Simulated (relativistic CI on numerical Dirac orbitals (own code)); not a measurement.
**Forbidden transitions in Bk⁶⁵⁺**

Computed by Dirac-Coulomb-Breit CI, separate exchange-only KLI orbitals for each configuration, model QED (radiative potential, 1s self-energy scaled to tabulated hydrogen-like ionisation energies), unscaled Slater integrals (own radial code, finite nucleus).

Configuration list (outside the closed core [Ar] 3d10): 4s2 4p2, 4s2 4p 4d, 4s 4p3, 4s2 4d2, 4p4, 4s2 4p 4f, 4s 4p2 4d, 4s2 4f2, 4s 4p2 4f, 4p2 4d2, 4s2 4d 4f, 4s 4p 4d2, 4p3 4d, 4p2 4f2, 4s 4p 4d 4f, 4p3 4f. Levels of other configurations are missing.

```
λ vac (Å)                Lower                 Upper  Type   A (s⁻¹)        gf  Branching (%)
   28.479     4s2 4p2 3P_1 [2]     4s2 4p2 1S_0 [13]    M1  6.82e+08  8.29e-05           36.8
   28.891     4s2 4p2 1D_2 [3]     4s2 4p2 1S_0 [13]    E2  1.43e+08  1.79e-05            7.7
   29.404     4s2 4p2 3P_1 [2]     4s2 4p2 3P_2 [12]    M1  3.16e+08  2.05e-04           10.8
   29.754     4s2 4p2 3P_0 [1]      4s2 4p2 1D_2 [3]    E2  4.89e+07  3.25e-05          100.0
   29.844     4s2 4p2 1D_2 [3]     4s2 4p2 3P_2 [12]    E2  8.71e+07  5.81e-05            3.0
   29.844     4s2 4p2 1D_2 [3]     4s2 4p2 3P_2 [12]    M1  3.13e+08  2.09e-04           10.7
   30.205     4s2 4p2 3P_0 [1]      4s2 4p2 3P_1 [2]    M1  4.05e+08  1.66e-04          100.0
   30.685  4s2 4p 4d 3P°_2 [8]  4s2 4p 4d 3F°_4 [30]    E2  3.39e+07  4.31e-05            4.3
   30.807  4s2 4p 4d 3F°_3 [9]  4s2 4p 4d 3F°_4 [30]    E2  1.92e+07  2.46e-05            2.4
   30.807  4s2 4p 4d 3F°_3 [9]  4s2 4p 4d 3F°_4 [30]    M1  3.12e+08  3.99e-04           39.2
```

Terms are leading LS components. Brackets give the number of a level in order of energy, since labels repeat. The list gives strong lines, with weight on those to low levels, among the lowest 200 of 878 levels, so that lines to higher ones, which can be the strongest, are missing. Levels whose partners in the same complex of configurations lie outside the list can be far off, and so can their lines. Rates are taken at the computed energies, electric ones in the length gauge.

At this charge energies of transitions that change n are usually good to better than 1 %, and those within a shell (Δn = 0) to a few per cent.

LS names give the leading component of a level, which can be under half, so a name can repeat, a term be missing and a line seem to break the LS rules.

Time and hardware: the calculation behind this took 1.6 s (wall time) on one thread (processor not recorded).
